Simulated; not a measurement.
The numbers below are computed, except where a source is named.
All-electron atom: Am+ in [Hg] 5f7 6p5.5 7s1 6d0.5 (fractional occupations, a model configuration).

Level of theory: Dirac Kohn-Sham, revPBE, spin-unpolarised, spherical densities, finite nucleus; open shells fill j = l - 1/2 first; Fermi nuclear charge, rms radius 5.9048 fm (a radial shooting solver on a logarithmic mesh with Libxc functionals).

Energy parts (hartree):
| part | energy |
|---|---|
| total | -30496.1274 |
| kinetic | 37960.5993 |
| electron-nucleus | -79254.6206 |
| Hartree | 11306.4407 |
| exchange-correlation | -508.5467 |

Orbitals (lengths in bohr, moments of r in powers of bohr; <r^-3> diverges for s and p1/2; r(max) is where P^2 peaks):
| orbital | occ. | eigenvalue (hartree) | <r^-3> | <r^4> | r(max) | small-component weight |
|---|---|---|---|---|---|---|
| 1s1/2 | 2 | -4596.844 | - | 1.652e-07 | 0.007663 | 1.37e-01 |
| 2s1/2 | 2 | -869.3290 | - | 0.00002204 | 0.04622 | 3.26e-02 |
| 2p1/2 | 2 | -840.2346 | - | 0.00001244 | 0.03266 | 3.28e-02 |
| 2p3/2 | 4 | -675.0855 | 39730 | 0.00002484 | 0.04199 | 2.73e-02 |
| 3s1/2 | 2 | -221.8559 | - | 0.0007823 | 0.1307 | 1.12e-02 |
| 3p1/2 | 2 | -208.3651 | - | 0.0006580 | 0.1206 | 1.12e-02 |
| 3p3/2 | 4 | -169.9928 | 9995 | 0.001088 | 0.1391 | 9.60e-03 |
| 3d3/2 | 4 | -148.4842 | 1785 | 0.0006824 | 0.1067 | 9.50e-03 |
| 3d5/2 | 6 | -140.8392 | 1347 | 0.0007864 | 0.1115 | 9.10e-03 |
| 4s1/2 | 2 | -57.72278 | - | 0.01561 | 0.2903 | 4.13e-03 |
| 4p1/2 | 2 | -51.53469 | - | 0.01574 | 0.2858 | 4.03e-03 |
| 4p3/2 | 4 | -41.36942 | 2685 | 0.02472 | 0.3212 | 3.41e-03 |
| 4d3/2 | 4 | -31.48927 | 452.9 | 0.02545 | 0.3084 | 3.20e-03 |
| 4d5/2 | 6 | -29.63893 | 332.3 | 0.02877 | 0.3184 | 3.05e-03 |
| 4f5/2 | 6 | -16.63501 | 83.71 | 0.02900 | 0.2688 | 2.71e-03 |
| 4f7/2 | 8 | -16.13956 | 78.00 | 0.03076 | 0.2732 | 2.65e-03 |
| 5s1/2 | 2 | -13.13035 | - | 0.2711 | 0.5982 | 1.37e-03 |
| 5p1/2 | 2 | -10.66217 | - | 0.3205 | 0.6132 | 1.27e-03 |
| 5p3/2 | 4 | -8.16787 | 655.4 | 0.5095 | 0.6856 | 1.05e-03 |
| 5d3/2 | 4 | -4.53928 | 92.63 | 0.8379 | 0.7348 | 8.47e-04 |
| 5d5/2 | 6 | -4.16817 | 66.84 | 0.9630 | 0.7582 | 7.98e-04 |
| 6s1/2 | 2 | -2.11299 | - | 6.726 | 1.269 | 3.28e-04 |
| 6p1/2 | 2 | -1.39741 | - | 11.07 | 1.383 | 2.60e-04 |
| 6p3/2 | 3.5 | -1.00624 | 96.69 | 20.72 | 1.588 | 1.91e-04 |
| 5f5/2 | 6 | -0.36910 | 7.678 | 11.40 | 0.9498 | 3.68e-04 |
| 7s1/2 | 1 | -0.33877 | - | 350.4 | 3.232 | 4.46e-05 |
| 5f7/2 | 1 | -0.32639 | 6.872 | 14.09 | 0.9699 | 3.48e-04 |
| 6d3/2 | 0.5 | -0.27458 | 5.713 | 177.0 | 2.225 | 7.14e-05 |
| 6d5/2 | 0 | -0.25271 | 3.829 | 224.1 | 2.351 | 6.29e-05 |
| 7p1/2 | 0 | -0.21788 | - | 867.2 | 3.962 | 2.77e-05 |
| 7p3/2 | 0 | -0.18292 | 8.989 | 1453 | 4.600 | 2.15e-05 |

The highest occupied level is 6d3/2 at -7.472 eV. The electron density at the nucleus is 7.888e+06 e/bohr^3.

Timing: the calculation behind this took 0.24 s of wall time on one thread (processor not recorded).
